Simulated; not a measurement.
Reactions of `CB(C)N[SiH3]`.

Isolated molecules relaxed with PBE0-D4/def2-TZVP; ΔE leaves out vibrations. CBS: MP2 limit from def2 TZ/QZ plus the TZ coupled-cluster correction, frozen cores. This one scheme is used for every species. def2 core potentials past Kr. For As, Se, Zr outer-core shells are correlated without core-valence functions, which leaves a few kJ/mol of doubt a bond. Scalar relativity is left out up to krypton. One conformer a species, not always the lowest.

Q: Order these by ΔE at CCSD(T)/CBS, lowest first. (Best estimate.)
A. `CB(C)N[SiH3]` + `[CH3][Zr]([NH2])([OH])[OH]` → `C[O][Zr]([CH3])([NH2])[OH]` + `CBN[SiH3]`
B. `CB(C)N[SiH3]` + `CO[SiH](F)[SeH]` → `CO[SiH](F)[Se]C` + `CBN[SiH3]`
C. `CB(C)N[SiH3]` + `C[SiH](O)S` → `C[SiH](S)O[SiH3]` + `CB(C)N`
D. `CB(C)N[SiH3]` + CH₃NH₂ → `CNB(C)C` + `N[SiH3]`
E. `CB(C)N[SiH3]` + `O[AsH2]` → `O[AsH][SiH3]` + `CB(C)N`
F. `CB(C)N[SiH3]` + CH₃SH → `CSB(C)C` + `N[SiH3]`
G. `CB(C)N[SiH3]` + H₂Se → `CB(C)[SeH]` + `N[SiH3]`

A: C (-0.66 eV), D (-0.09 eV), E (+0.17 eV), F (+0.33 eV), G (+0.42 eV), B (+0.53 eV), A (+0.96 eV).

Largest T1 diagnostic: 0.016, for `[CH3][Zr]([NH2])([OH])[OH]`.

Wall times of runs on species here: PBE0-D4/def2-TZVP vibrational analysis (16 runs), 4.5 s to 5.2 min each. They ran on 2 to 4 threads of various AMD EPYC, Arm Neoverse and Intel Xeon processors (where recorded), plus one NVIDIA H100 GPU for 2 of the runs. Some shared hosts and GPUs; development build.
